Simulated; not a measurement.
Ionisation ladder of cobalt, from Co22+ to Co26+. Each ion is in the ground configuration listed by NIST, and IE = E(next ion) - E(this ion), with E = 0 for the bare nucleus. Method: scalar-relativistic Kohn-Sham, r2SCAN, spin-polarised, spherical densities, finite nucleus; open shells are filled with parallel spins first; meta-GGA in the generalised Kohn-Sham scheme; Fermi nuclear charge, rms radius 3.7875 fm; computed with a radial shooting solver on a logarithmic mesh with Libxc functionals.

| species | configuration | E (hartree) | IE, Delta-SCF (eV) | -e(HOMO) (eV) | HOMO | IE, NIST (eV) | kind | error (eV) |
|---|---|---|---|---|---|---|---|---|
| Co22+ | [He] 2s2 2p1 | -950.10441 | 1948.7 | 1898.3 | 2p up | 1961 | semi-emp. | -12.1 |
| Co23+ | [He] 2s2 | -878.49237 | 2113.6 | 2078.8 | 2s | 2119 | semi-emp. | -5.8 |
| Co24+ | [He] 2s1 | -800.82050 | 2218.7 | 2183.7 | 2s up | 2218.9 | theory | -0.2 |
| Co25+ | [He] | -719.28407 | 9555.6 | 9404.7 | 1s | 9544.2 | theory | +11.4 |
| Co26+ | 1s1 | -368.12135 | 10017.1 | 9863.0 | 1s up | 10012.1 | theory | +5.0 |

Reference values: NIST Atomic Spectra Database (exp. = measured, semi-emp. = semi-empirical, theory = theoretical value adopted there). Errors are taken from the NIST values before rounding. The ionisation energy per charge of the ion left behind rises most, in proportion, at Co25+ ([He]), from 88.749 to 367.52 eV. Open shells are spherical and high-spin; term and fine-structure splittings are not resolved.

Run times: 5 timed runs behind this took 0.02 to 0.08 s of wall time each (median 0.06 s), on one thread (processor not recorded).
